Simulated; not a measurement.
The numbers below are computed, except where a source is named.
Species: Pa XII. Configuration: [Hg]. Level of theory: scalar-relativistic Kohn-Sham, LDA (Slater exchange, VWN5 correlation), spin-polarised, spherical densities, finite nucleus; Fermi nuclear charge, rms radius 5.6995 fm (a radial shooting solver on a logarithmic mesh with Libxc functionals).

Radial electron density D(r) = 4 pi r^2 rho(r):

| r (bohr) | D(r) (e/bohr) |
|---|---|
| 0.002624 | 65.30 |
| 0.00303 | 75.12 |
| 0.003472 | 84.85 |
| 0.004009 | 95.29 |
| 0.00463 | 105.4 |
| 0.005305 | 114.2 |
| 0.006127 | 122.0 |
| 0.007075 | 127.6 |
| 0.008171 | 130.6 |
| 0.009362 | 130.7 |
| 0.01081 | 128.1 |
| 0.01249 | 123.6 |
| 0.01431 | 118.9 |
| 0.01652 | 115.5 |
| 0.01908 | 115.9 |
| 0.02204 | 121.8 |
| 0.02525 | 132.7 |
| 0.02916 | 148.3 |
| 0.03367 | 164.3 |
| 0.03858 | 175.2 |
| 0.04455 | 177.9 |
| 0.05145 | 170.4 |
| 0.05942 | 156.4 |
| 0.06808 | 144.6 |
| 0.07862 | 141.3 |
| 0.0908 | 150.0 |
| 0.104 | 163.5 |
| 0.1201 | 170.9 |
| 0.1387 | 161.3 |
| 0.1602 | 136.9 |
| 0.1836 | 113.5 |
| 0.212 | 103.4 |
| 0.2448 | 110.5 |
| 0.2805 | 120.6 |
| 0.324 | 118.7 |
| 0.3741 | 98.96 |
| 0.4321 | 71.59 |
| 0.495 | 51.27 |
| 0.5717 | 40.81 |
| 0.6603 | 37.24 |
| 0.7564 | 33.79 |
| 0.8736 | 27.19 |
| 1.009 | 19.01 |
| 1.165 | 11.74 |
| 1.335 | 6.764 |
| 1.542 | 3.375 |
| 1.78 | 1.435 |
| 2.04 | 0.5195 |
| 2.356 | 0.1330 |
| 2.721 | 0.02375 |
| 3.142 | 0.002777 |
| 3.6 | 0.0002335 |

D(r) has 4 maxima, at r = 0.00878, 0.0431, 0.120, 0.297 bohr, and minima at 0.0176, 0.0761, 0.212 bohr, inside which lie 1.85, 10.88, 30.05 electrons.

Time and hardware: the calculation behind this took 0.27 s of wall time on one thread (processor not recorded).
